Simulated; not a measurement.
Reactions of CH₇AlClNSi (`[NH2][Al]([Cl])[CH2][SiH3]`).

Computed with an electronic-structure code on PBE0-D4/def2-TZVP structures; ΔE is electronic, products minus reactants. CBS: MP2 limit from def2 TZ/QZ plus the TZ coupled-cluster correction, frozen cores. This one scheme is used for every species. DFT in def2-TZVPP. Open shells (•) are unrestricted, without spin–orbit coupling. One conformer a species, not always the lowest.

| reaction | ωB97X-V (kJ/mol) |
| --- | --- |
| `[NH2][Al]([Cl])[CH2][SiH3]` + H₂ → `[NH2][AlH][CH2][SiH3]` + HCl | 149 |
| `[NH2][Al]([Cl])[CH2][SiH3]` + `C#CO` → `C#CO[SiH3]` + `[CH3][Al]([NH2])[Cl]` | -80 |
| `[NH2][Al]([Cl])[CH2][SiH3]` → `[NH2][AlH][CH]([SiH3])Cl` | 247 |
| `[NH2][Al]([Cl])[CH2][SiH3]` → `C[SiH](N)[AlH][Cl]` | 70 |
| `[NH2][Al]([Cl])[CH2][SiH3]` → `[CH3][Al]([NH2])[Cl]` + `[SiH2]` | 254 |
| `[NH2][Al]([Cl])[CH2][SiH3]` → `[NH2][Al][Cl]`• + `[CH2][SiH3]`• | 371 |
| `[NH2][Al]([Cl])[CH2][SiH3]` + `N[SiH2]F` → `F[SiH2]NC[SiH3]` + `[NH2][AlH][Cl]` | 109 |

(1) Give the CCSD(T)/CBS values in the same order. (An estimate is asked.)

Largest T1 diagnostic: 0.014, for `[SiH2]`.

Results:

(1) The calculation gave: 153, -81, 250, 75, 245, 370, 117 kJ/mol.

Wall times of runs on species here (2 to 13 atoms): PBE0-D4/def2-TZVPP single point (15 runs), 0.05 to 4.8 s each; PBE0-D4/def2-TZVP vibrational analysis (11 runs), 0.15 s to 2.4 min each. They ran on 2 to 4 threads of various AMD EPYC, Arm Neoverse and Intel Xeon processors (where recorded). Some hosts were shared with other jobs. The program was a development build.
